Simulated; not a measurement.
`O[SiH]([AlH2])S` → `O[SiH]` + `[AlH2][SH]` at 600 K and 1 bar (silylene formation by 1,1-elimination).

Program: an electronic-structure code. Geometries: PBE0-D4/def2-TZVP. ΔE: electronic, gas phase. CCSD(T)/CBS is the MP2 limit (def2-TZVPP, def2-QZVPP) plus CCSD(T) − MP2 in def2-TZVPP, frozen cores. This one scheme is used for every species. Each species was taken in one conformer, which may not be the lowest. Close contacts that the SMILES don't draw, and that count in the energies: S···Al 2.49 Å in `O[SiH]([AlH2])S`.

| species | CCSD(T)/CBS energy (Eh) | H − E (kJ/mol) | S (J/(mol·K)) |
| --- | --- | --- | --- |
| `O[SiH]([AlH2])S` | -1007.10703 | 187.5 | 444.7 |
| `O[SiH]` | -365.43832 | 81.5 | 278.0 |
| `[AlH2][SH]` | -641.61836 | 94.5 | 317.9 |

H − E and S are ideal-gas, rigid-rotor, harmonic terms from PBE0-D4/def2-TZVP, for one conformer and one mirror image of each species. 1 Eh = 2625.50 kJ/mol, R = 8.31446 J/(mol·K).

Q: By hand: ΔE, ΔH, ΔS and ΔG.

A: ΔE = (-365.43832) + (-641.61836) − (-1007.10703) = 0.05035 Eh = 132.2 kJ/mol. Δ(H − E) = 81.5 + 94.5 − 187.5 = -11.5, so ΔH = 120.7 kJ/mol. ΔS = 278.0 + 317.9 − 444.7 = 151.2 J/(mol·K). ΔG = 120.7 − 600 × (151.2)/1000 = 30.0 kJ/mol.

Q: By hand: the equilibrium constant, and the temperature at which ΔG would vanish if ΔH and ΔS stayed fixed.

A: log₁₀ K = −ΔG/(RT ln 10) = -2.6. ΔG = 0 at ΔH/ΔS = 798 K.

The number of gas molecules changes by +1, which sets the sign of ΔS. A doubt of 5 kJ/mol in ΔE shifts log₁₀ K by 0.4 here. Other conformers and mirror images would add mixing entropy, several J/(mol·K) or more a flexible species. These are equilibria of isolated gas molecules and say nothing of rates. Largest T1 diagnostic: 0.016 (customary marks: 0.02 for closed shells, 0.045 for open ones).

Wall-clock times of runs on species here (4 to 9 atoms): PBE0-D4/def2-TZVPP single point (3 runs), 0.3 to 3.7 s each on 2 to 4 threads; PBE0-D4/def2-TZVP relaxation (3 runs), 2.1 to 51 s each on 2 to 4 threads; MP2/def2-QZVPP single point, 21 s on 2 threads; CCSD(T)/def2-QZVPP single point (2 runs), 8.5 to 59 s each on 2 to 4 threads. The processor was Arm Neoverse V2 (where recorded). Some hosts were shared with other jobs. The program was a development build.
